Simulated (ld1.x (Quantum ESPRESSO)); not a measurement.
Pseudopotential generation for actinium: TM, Wu–Cohen, scalar-relativistic.

- Element: actinium
- Generator: ld1.x (Quantum ESPRESSO) 7.5
- Type: norm-conserving Troullier–Martins (Kleinman–Bylander form)
- Functional: Wu–Cohen
- Relativity: scalar-relativistic
- Frozen core: [Xe] 4f14
- Valence charge: 21
- Reference configuration: 5d10 6s2 6p6 6d1 7s2 7p0
- Partial waves: 6p (bound): rc 2.60 bohr; 5d (bound): rc 0.85 bohr; 5f channel at 0.15 Ry: rc 2.75 bohr; 6s (bound): rc 2.65 bohr
- Local potential: the s channel
- Core correction: a·sin(br)/r model core, default radius (core density twice the valence density)

Occupied shells without a wave of their own: 6d, 7s. They enter only through the test configuration that unscreens the potential, and ld1.x also counts them in the model core charge.

All-electron outer shells of the reference configuration (Wu–Cohen, scalar-relativistic, ld1.x):

| shell | level (eV) | outermost node (bohr) | outermost maximum (bohr) |
| --- | --- | --- | --- |
| 5s | -262.76 | 0.39 | 0.67 |
| 5p | -175.07 | 0.43 | 0.75 |
| 5d | -80.07 | 0.45 | 0.86 |
| 6s | -40.62 | 0.83 | 1.45 |
| 6p | -20.12 | 0.95 | 1.75 |
| 7s | -3.98 | 1.90 | 3.76 |
| 6d | -2.27 | 1.17 | 2.65 |
| 7p | -1.14 | 2.40 | 5.14 |

**Question.** Does the generator finish with these settings?

**Answer.** No. ld1.x (Quantum ESPRESSO) 7.5 stopped with "run_pseudo: Errors in PS-KS equation": the pseudo-atom solver did not find the valence states with the expected number of nodes, which is the usual sign of a ghost state. Before that it printed "Warning: n=3, l=2 expected 0 nodes, found 1".

Time and hardware: the calculation behind this lasted 1.3 s of wall time on one thread (processor not recorded).
